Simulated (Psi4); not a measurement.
Cl$_{2}$Mg, charge +1, doublet, at a GFN2-xTB geometry (such geometries of metal compounds can be far from the true shape) (a state made from the parent by changing its charge; the spin is typed, not shown lowest).

Input for Psi4:
```
memory 2 GB

molecule mol {
1 2
Mg    0.000000    0.000000    0.000000
Cl   -0.000000   -0.000000   -2.171072
Cl    0.000000    0.000000    2.171072
}

set {
  basis sto-3g
  reference uks
}

energy('r2scan')
print_variables()
```

Q: What does this run give for the <S^2>, total energy, number of basis functions, nuclear repulsion energy?

A: 
- <S^2>: 0.751
- total energy: -30144.6358 eV
- number of basis functions: 27
- nuclear repulsion energy: 134.6664 Eh

These values belong to the state on which the SCF converged, which isn't shown to be the lowest.
